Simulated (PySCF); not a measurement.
# Frontier levels across methods

Species: CH₉NSi₃.
Structure used (PBE0-D3(BJ)/def2-SVP), in Å, numbered top down from 1:
```
atom  x, y, z in Å
Si1    2.282    0.662    0.772
Si2    0.529   -0.420   -0.334
C3    -0.761   -1.212    0.875
N4    -1.860   -0.293    0.603
Si5   -1.428    0.807   -0.679
H6     3.222   -0.321    1.398
H7     3.062    1.521   -0.172
H8     1.711    1.525    1.852
H9     1.035   -1.337   -1.402
H10   -0.979   -2.265    0.609
H11   -0.430   -1.202    1.931
H12   -2.727   -0.404    1.116
H13   -2.185    0.662   -1.967
H14   -1.477    2.264   -0.328
```

Basis pcSseg-1 throughout (PySCF), one geometry. Isolated species at its PBE0-D3(BJ)/def2-SVP geometry, gas phase.

Problem. How do the orbital energies, the gap and the dipole change with the method?

Solution. 
```csv
method,kind,HOMO (eV),LUMO (eV),gap (eV),μ (D),SCF cycles
BLYP,GGA,-5.21,-0.98,4.24,0.93,14
B97-D,GGA,-5.35,-1.01,4.34,0.92,14
PBE,GGA,-5.36,-1.17,4.19,0.98,14
OPBE,GGA,-5.37,-1.04,4.33,0.97,14
KT2,GGA,-5.44,-1.27,4.17,0.89,15
LDA,LDA,-5.44,-1.36,4.08,0.99,14
KT3,GGA,-5.46,-1.16,4.30,0.86,14
BP86,GGA,-5.47,-1.24,4.23,0.98,14
B97-2,global hybrid,-6.44,-0.35,6.09,0.86,13
B3LYP,global hybrid,-6.44,-0.51,5.94,0.85,13
PBE0,global hybrid,-6.69,-0.37,6.33,0.88,13
mPW1PW91,global hybrid,-6.73,-0.35,6.37,0.85,13
BHandHLYP,global hybrid,-7.92,0.57,8.50,0.75,12
CAM-B3LYP,range-separated hybrid,-8.03,0.71,8.73,0.78,12
wB97X-D,range-separated hybrid,-8.56,1.34,9.91,0.82,13
LC-wPBE,range-separated hybrid,-9.41,1.74,11.15,0.77,13
HF,Hartree–Fock,-9.89,2.84,12.72,0.69,10
```

The HOMO spans 4.67 eV, from BLYP down to HF, and the gap runs from 4.08 eV (LDA) to 12.72 eV (HF). Over the methods BLYP (0 %), B97-D (0 %), PBE (0 %), OPBE (0 %), KT2 (0 %), LDA (0 %), KT3 (0 %), BP86 (0 %), B97-2 (21 %), B3LYP (20 %), PBE0 (25 %), mPW1PW91 (25 %), BHandHLYP (50 %), HF (100 %), a straight line through the gap against the share of exact exchange rises by 0.85 eV for each 10 % (correlation coefficient 1.000). The dipole ranges from 0.69 D (HF) to 0.99 D (LDA). This basis has no diffuse functions.

Timing: 16 timed runs behind this (inputs of 14 atoms) needed 7.3 to 25 s of wall time each (median 18 s), on one thread of Arm Neoverse V1. Of these: HF/pcSseg-1 NMR shielding, 7.3 s; PBE0/pcSseg-1 NMR shielding, 13 s; LDA/pcSseg-1 NMR shielding, 17 s; KT3/pcSseg-1 NMR shielding, 20 s; PBE/pcSseg-1 NMR shielding, 20 s; LC-wPBE/pcSseg-1 NMR shielding, 25 s. Each time covers all that its run computed. The hosts were shared, so the times are rough.
